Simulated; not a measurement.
All-electron atom: Dy I in [Kr] 4d10 4f11 5s2 5p5 6s2 (not the ground configuration). All-electron calculation, non-relativistic Kohn-Sham, exchange-only LDA, spin-polarised, spherical densities, point nucleus; open shells are filled with parallel spins first (spin-orbit coupling, left out, can overturn this in heavy ions); relativity is left out, which matters for an element this heavy. Program: a radial shooting solver on a logarithmic mesh with Libxc functionals.

Normalised radial functions P(r) = r R(r), r in bohr:

r         4f down
0.002362   0.0000
0.003279   0.0000
0.004552   0.0000
0.006268   0.0000
0.008702   0.0000
0.01208    0.0001
0.01664    0.0002
0.02309    0.0007
0.03206    0.0024
0.04415    0.0071
0.06129    0.0208
0.08508    0.0558
0.1172     0.1326
0.1626     0.2849
0.2258     0.5268
0.3109     0.8091
0.4316     1.0295
0.5992     1.0612
0.8251     0.9089
1.145      0.6614
1.59       0.4207
2.19       0.2423
3.04       0.1252
4.22       0.0594
5.811      0.0256
8.067      0.0089
11.2       0.0023
15.42      0.0004
21.41      0.0000

4f down: eigenvalue -1.556 eV, 0 radial nodes, <r> = 0.905 bohr, 90 % of the charge inside 1.61 bohr.

Timing: the calculation behind this took 0.38 s of wall time on one thread (processor not recorded).
